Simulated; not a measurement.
Task: The mean radii <r> (bohr) of the occupied orbitals of an atom or ion are listed with their occupations. All-electron calculation, scalar-relativistic Kohn-Sham, SCAN, spin-polarised, spherical densities, finite nucleus; meta-GGA in the generalised Kohn-Sham scheme; Fermi nuclear charge, rms radius of each element as measured or else 0.836 A^(1/3) + 0.57 fm. Program: a radial shooting solver on a logarithmic mesh with Libxc functionals.

| orbital | occ. | <r> |
|---|---|---|
| 1s up | 1 | 0.01015 |
| 1s down | 1 | 0.01015 |
| 2s up | 1 | 0.04260 |
| 2s down | 1 | 0.04260 |
| 2p up | 3 | 0.04255 |
| 2p down | 3 | 0.04255 |
| 3s up | 1 | 0.1110 |
| 3s down | 1 | 0.1110 |
| 3p up | 3 | 0.1201 |
| 3p down | 3 | 0.1201 |
| 3d up | 5 | 0.1108 |
| 3d down | 5 | 0.1108 |
| 4s up | 1 | 0.2370 |
| 4s down | 1 | 0.2370 |
| 4p up | 3 | 0.2644 |
| 4p down | 3 | 0.2644 |
| 4d up | 5 | 0.2732 |
| 4d down | 5 | 0.2732 |
| 4f up | 7 | 0.2602 |
| 4f down | 7 | 0.2602 |
| 5s up | 1 | 0.4708 |
| 5s down | 1 | 0.4708 |
| 5p up | 3 | 0.5414 |
| 5p down | 3 | 0.5414 |
| 5d up | 5 | 0.6124 |
| 5d down | 5 | 0.6123 |
| 6s up | 1 | 0.9792 |
| 6s down | 1 | 0.9787 |
| 5f up | 7 | 0.7516 |
| 5f down | 7 | 0.7506 |
| 6p up | 3 | 1.235 |
| 6p down | 3 | 1.235 |
| 7s up | 1 | 2.659 |
| 6d up | 5 | 1.943 |
| 6d down | 4 | 1.923 |

Name the element and its charge. Open shells, if any, are filled with parallel spins first.

Result: Z = 110, darmstadtium, charge 0: Ds in [Rn] 5f14 6d9 7s1. The 1s radius gives Z: for a bare nucleus <r> = (2 gamma + 1)/(2Z) with gamma = sqrt(1 - (Z/c)^2), 0.009967 bohr for Z = 110, and screening makes it slightly larger (0.01015 here). The occupations add up to 110, and the charge is Z minus that.

Cost: the calculation behind this took 0.26 s of wall time on one thread (processor not recorded).
